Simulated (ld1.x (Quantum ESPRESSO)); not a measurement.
Scattering properties, RRKJ potential for Ni (Z = 28)

nickel, norm-conserving RRKJ (Kleinman–Bylander form), made with ld1.x (Quantum ESPRESSO) 7.5 (BLYP, scalar-relativistic). Core [Ne], reference 3s2 3p6 3d8 4s2 4p0. Waves: 3s (bound): rc 0.95 bohr; 3p (bound): rc 0.70 bohr; 3d (bound): rc 1.15 bohr. Local part: all-electron potential smoothed inside 1.05 bohr (lloc = -1). Core correction: a·sin(br)/r model core, default radius (core density twice the valence density). rho0 = 0.005.

Occupied shells without a wave of their own: 4s. They enter only through the test configuration that unscreens the potential, and ld1.x also counts them in the model core charge.

The phase is arctan(r·u′/u) with u = r·R(r), unwrapped; energies in Ry, scanned from -10 to 5 Ry. A pole is an energy at which the radial function vanishes at the test radius. The pseudo phase is shifted by a multiple of π to meet the all-electron one at the reference energy, and phase errors are pseudo minus all-electron; the curves can meet again beyond the range given. Levels narrower than the energy grid can be missing from the lists of poles.

For each channel, where are the poles, and over which energies does the pseudopotential scatter like the atom?

```json
{"channel": "s", "radius (bohr)": "1.25", "reference energy (Ry)": "-8.14", "poles, all-electron": "-6.71", "poles, pseudo": "-6.71", "unbroken range about the reference energy with phases within 0.05 rad": "below 4.6", "phase error 1 Ry above the reference energy (rad)": "+0.000"}
{"channel": "p", "radius (bohr)": "1.25", "reference energy (Ry)": "-5.23", "poles, all-electron": "-3.51", "poles, pseudo": "-3.52", "unbroken range about the reference energy with phases within 0.05 rad": "the whole range", "phase error 1 Ry above the reference energy (rad)": "-0.000"}
{"channel": "d", "radius (bohr)": "1.25", "reference energy (Ry)": "-0.65", "poles, all-electron": "1.49", "poles, pseudo": "1.55", "unbroken range about the reference energy with phases within 0.05 rad": "the whole range", "phase error 1 Ry above the reference energy (rad)": "+0.003"}
```

ld1.x takes every shell without a wave as core, so the model core holds the 4s electrons as well and exchange and correlation see them twice. This cancels in the reference configuration, but the file is broken for other ones, and its errors say nothing about a proper core correction.

Phases in the d channel:

```tsv
E (Ry)	all-electron	pseudo
-10.00	1.312	1.314
-9.52	1.305	1.306
-9.04	1.297	1.299
-8.56	1.289	1.290
-8.08	1.279	1.281
-7.60	1.268	1.270
-7.12	1.256	1.258
-6.64	1.242	1.244
-6.16	1.226	1.228
-5.68	1.207	1.210
-5.20	1.184	1.187
-4.72	1.157	1.160
-4.24	1.121	1.125
-3.76	1.075	1.080
-3.28	1.012	1.018
-2.80	0.920	0.926
-2.32	0.774	0.780
-1.84	0.517	0.524
-1.36	0.054	0.059
-0.88	-0.562	-0.562
-0.40	-1.016	-1.015
0.08	-1.268	-1.265
0.56	-1.414	-1.409
1.04	-1.508	-1.502
1.52	-1.575	-1.567
2.00	-1.626	-1.616
2.48	-1.668	-1.656
2.96	-1.705	-1.690
3.44	-1.738	-1.720
3.92	-1.769	-1.748
4.40	-1.800	-1.774
4.88	-1.831	-1.800
```

Run time: the run behind this took 2.5 s on one thread (processor not recorded).
